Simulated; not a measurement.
Isolated molecules relaxed with PBE0-D4/def2-TZVP; ΔE leaves out vibrations. CCSD(T)/CBS adds triple-zeta CCSD(T) − MP2 to the extrapolated MP2 energy (def2 sets, frozen cores). This one scheme is used for every species. Functionals use def2-TZVPP. B3LYP here is the variant with VWN-RPA as its local correlation; programs differ in this. def2 core potentials past Kr. For Sn outer-core shells are correlated without core-valence functions, which leaves a few kJ/mol of doubt a bond.

Consider the cleavage of the Sn–B bond: `C[B](C)[SnH3]` + `C=N` → `C=[N][SnH3]` + `CBC`.

Question: Is it downhill or uphill in electronic energy at CCSD(T)/CBS, and by how much? (Best estimate.)

Answer: the program gave: Uphill: ΔE = +0.07 eV.

Question: What do these levels give: r2SCAN-D4, B3LYP-D4, PBE, r2SCAN, HF/def2-QZVPP, MP2/def2-QZVPP? (An estimate is asked.)

Answer: The calculation gave: r2SCAN-D4 0.04, B3LYP-D4 0.02, PBE 0.08, r2SCAN 0.03, HF/def2-QZVPP -0.11, MP2/def2-QZVPP 0.03 eV.

Largest T1 diagnostic among the species: 0.014.

In def2-TZVPP, CCSD(T) changes the Hartree–Fock value by +0.16 eV (the triples alone add −0.00 eV) and MP2 changes it by +0.13 eV. The D4 term adds +0.04 eV with B3LYP and +0.02 eV with PBE0; it sums over pairs of atoms, weighted by their polarisabilities, and B3LYP, whose exchange is more repulsive, gets the larger term.

Wall-clock times of runs on species here (5 to 13 atoms): PBE0-D4/def2-TZVPP single point (4 runs), 0.8 to 3 s each on 2 to 4 threads; PBE0-D4/def2-TZVP vibrational analysis (3 runs), 11 s to 1.8 min each on 2 threads. They ran on Arm Neoverse V1 or Arm Neoverse V2 (where recorded). Some hosts were shared, and the program was a development build.
